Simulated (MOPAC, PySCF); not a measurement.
C9H20, SMILES `CCC(CC)(CC)CC`, neutral singlet in the gas phase. 

Z-matrix (Å, degrees):
```
C
C 1 1.5511
H 2 1.1024 1 108.25
H 2 1.1033 3 105.45 1 -116.00
C 2 1.5301 3 108.39 4 -116.41
H 5 1.1009 2 112.13 3 -62.98
H 5 1.1010 6 107.49 2 123.78
H 5 1.1016 6 107.14 7 114.96
C 1 1.5511 2 108.80 3 57.58
H 9 1.1024 1 108.25 2 63.25
H 9 1.1033 10 105.45 1 116.00
C 9 1.5301 10 108.39 11 116.41
H 12 1.1009 9 112.13 10 62.98
H 12 1.1010 13 107.49 9 -123.78
H 12 1.1016 13 107.14 14 -114.96
C 1 1.5511 2 110.82 3 177.16
H 16 1.1024 1 108.25 2 177.16
H 16 1.1033 17 105.45 1 -116.00
C 16 1.5301 17 108.39 18 -116.41
H 19 1.1009 16 112.13 17 -62.98
H 19 1.1010 20 107.49 16 123.78
H 19 1.1016 20 107.14 21 114.96
C 1 1.5511 2 108.80 3 -63.25
H 23 1.1024 1 108.25 2 -57.58
H 23 1.1033 24 105.45 1 116.00
C 23 1.5301 24 108.39 25 116.41
H 26 1.1009 23 112.13 24 62.98
H 26 1.1010 27 107.49 23 -123.78
H 26 1.1016 27 107.14 28 -114.96
```
Charge 0, multiplicity 1.

All levels are single points at this geometry (B3LYP-D3(BJ)/def2-SVP); Pople sets use spherical d functions. Orbital energies aren't observables, and empty levels follow the basis.

| level | HOMO (eV) | LUMO (eV) | gap (eV) | dipole (D) | vertical IE, Delta-SCF (eV) |
|---|---|---|---|---|---|
| B3LYP-D3(BJ)/def2-TZVP in PySCF | -8.09 | 0.81 | 8.90 | 0.00 | 9.88 |
| B3LYP/6-31G* in PySCF | -7.89 | 2.21 | 10.10 | 0.00 | 9.75 |
| BP86/6-31G* in PySCF | -6.84 | 1.50 | 8.35 | 0.00 | – |
| HF/6-31G* in PySCF | -11.45 | 5.98 | 17.42 | 0.00 | 9.97 |
| HF/STO-3G in PySCF | -10.33 | 15.33 | 25.65 | 0.00 | – |
| AM1 in MOPAC | -10.86 | 3.68 | 14.54 | 0.00 | – |
